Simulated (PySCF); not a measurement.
Job file and geometry (Å, from GFN2-xTB) of an NMR shielding run on `CC(=C)[Si@]1(F)C[C@@H]([GaH2])C1`, C6H12FGaSi, GIAO PBE0/pcSseg-1 NMR shielding, non-relativistic, gas phase in PySCF 2.14.0, density-fitted response routines; density fitting, a coarse starting grid and PySCF grid level 2 are the driver's defaults:

```
$ OMP_NUM_THREADS=1 python probes_run.py task.json out

{"job": {"kind": "nmr", "xc": "PBE0", "basis": "pcSseg-1"}, "charge": 0, "multiplicity": 1}
C     -2.339481    -1.525411    -0.579142
C     -1.916961    -0.382209    -0.056640
C     -2.854744     0.675283     0.431232
Si    -0.094610     0.013340     0.114297
F      0.675955    -1.398341    -0.535041
C      1.125938     0.299379     1.538225
C      2.112276     0.814544     0.453318
Ga     2.835955    -0.934073    -0.344187
C      1.100612     1.284895    -0.628801
H     -1.657761    -2.281887    -0.925589
H     -3.391768    -1.743736    -0.677149
H     -3.889673     0.384625     0.269289
H     -2.666705     1.613216    -0.086991
H     -2.701538     0.850729     1.494190
H      0.874388     1.056047     2.280620
H      1.455954    -0.604911     2.059836
H      2.726344     1.641629     0.822235
H      3.164716    -1.035207    -1.871667
H      3.179281    -2.139226     0.594430
H      1.414176     1.089428    -1.659343
H      0.838725     2.338831    -0.538890
```

**Question.** Write the output of this run.

**Answer.** 
```
coarse grid: 79872 points
cycle   1  E = -2548.8916364648  dE =  3.941e-01  |g| = 1.133e+00  |ddm| = 4.288e+00
cycle   2  E = -2548.7764208512  dE =  1.152e-01  |g| = 1.412e+00  |ddm| = 1.523e+00
cycle   3  E = -2549.0408459360  dE = -2.644e-01  |g| = 1.536e-01  |ddm| = 9.786e-01
cycle   4  E = -2549.0446164901  dE = -3.771e-03  |g| = 6.769e-02  |ddm| = 1.598e-01
cycle   5  E = -2549.0454156147  dE = -7.991e-04  |g| = 1.440e-02  |ddm| = 5.755e-02
cycle   6  E = -2549.0454608734  dE = -4.526e-05  |g| = 5.017e-03  |ddm| = 1.615e-02
cycle   7  E = -2549.0454671359  dE = -6.263e-06  |g| = 1.098e-03  |ddm| = 4.913e-03
final grid: 168536 points
cycle   8  E = -2549.0454190083  dE =  8.916e-08  |g| = 1.529e-03  |ddm| = 3.538e-03
cycle   9  E = -2549.0454182912  dE =  7.170e-07  |g| = 2.358e-03  |ddm| = 2.911e-03
cycle  10  E = -2549.0454194856  dE = -1.194e-06  |g| = 2.436e-04  |ddm| = 1.807e-03
cycle  11  E = -2549.0454195000  dE = -1.441e-08  |g| = 4.095e-05  |ddm| = 2.466e-04
cycle  12  E = -2549.0454195003  dE = -2.892e-10  |g| = 6.754e-06  |ddm| = 3.500e-05
converged SCF energy = -2549.0454195003

GIAO shielding tensors (ppm)
atom      isotropic    diamagn.    paramagn.     s11        s22        s33       span
  0 C       46.867     251.943    -205.076    -68.745     55.569    153.779    222.524
  1 C       40.855     264.710    -223.855    -64.164     24.956    161.771    225.935
  2 C      163.363     245.659     -82.296    150.701    152.671    186.717     36.017
  3 Si     290.551     879.071    -588.520    266.567    275.802    329.285     62.719
  4 F      418.392     476.614     -58.223    395.314    416.777    443.084     47.770
  5 C      147.423     257.839    -110.415    100.559    166.752    174.959     74.400
  6 C      170.729     259.669     -88.940    160.028    166.808    185.350     25.321
  7 Ga    1333.571    2637.393   -1303.822   1294.712   1311.835   1394.165     99.453
  8 C      147.697     257.273    -109.576    101.043    166.919    175.130     74.087
  9 H       25.513      31.991      -6.478     22.916     23.022     30.601      7.685
 10 H       25.314      29.471      -4.157     22.479     24.725     28.738      6.259
 11 H       29.713      28.187       1.526     25.824     28.110     35.205      9.381
 12 H       29.696      29.003       0.692     25.332     29.083     34.672      9.340
 13 H       29.683      28.645       1.038     25.425     28.833     34.790      9.365
 14 H       29.027      32.971      -3.944     25.654     26.714     34.713      9.060
 15 H       29.185      32.634      -3.449     24.074     27.597     35.885     11.812
 16 H       29.398      32.902      -3.504     24.839     26.549     36.805     11.967
 17 H       26.146      28.776      -2.630     19.987     22.056     36.394     16.408
 18 H       26.158      28.808      -2.650     20.012     22.079     36.382     16.370
 19 H       29.216      32.784      -3.567     24.101     27.606     35.942     11.841
 20 H       29.040      33.014      -3.974     25.658     26.746     34.716      9.058
```

Relativistic effects, spin–orbit coupling among them, are left out; they matter for Ga and for the light atoms bonded to it.

Size and cost of the density-fitted run: 244 basis functions, 94 s wall time on 1 thread of an Arm Neoverse V1, shared host; peak memory 1.1 GiB.
